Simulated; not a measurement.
Calculated with an electronic-structure code (gas phase, PBE0-D4/def2-TZVP geometries, no zero-point term in ΔE). CBS: MP2 limit from def2 TZ/QZ plus the TZ coupled-cluster correction, frozen cores. This one scheme is used for every species. Each species was taken in one conformer, which may not be the lowest.

Reaction (ligand exchange at the Si–O bond): `CO[SiH2][SiH2]O` + NH₃ → `CO[SiH2][SiH2]N` + H₂O

```tsv
species	CCSD(T)/CBS(def2) energy (Eh)
`CO[SiH2][SiH2]O`	-771.43401
NH₃	-56.50880
`CO[SiH2][SiH2]N`	-751.54756
H₂O	-76.37941
```

Q: Work out ΔE.

A: ΔE = (-751.54756) + (-76.37941) − (-771.43401) − (-56.50880) = 0.01584 Eh = +41.6 kJ/mol.

Largest T1 diagnostic among the species: 0.012.

The D4 term adds −4.0 kJ/mol with B3LYP and −2.4 kJ/mol with PBE0; it sums over pairs of atoms, weighted by their polarisabilities, and B3LYP, whose exchange is more repulsive, gets the larger term. In def2-TZVPP, CCSD(T) changes the Hartree–Fock value by −6.2 kJ/mol (the triples alone add −0.5 kJ/mol) and MP2 changes it by −6.4 kJ/mol.

B3LYP here is the variant with VWN-RPA as its local correlation; programs differ in this.

Wall-clock times of runs on species here (3 to 14 atoms): PBE0-D4/def2-TZVPP single point (4 runs), 0.2 to 3.3 s each; CCSD(T)/def2-TZVPP single point (4 runs), 0.3 s to 6.6 min each. They ran on 2 to 4 threads of AMD EPYC 7R13 or Intel Xeon Platinum 8488C (where recorded). Some hosts were shared with other jobs. The program was a development build.
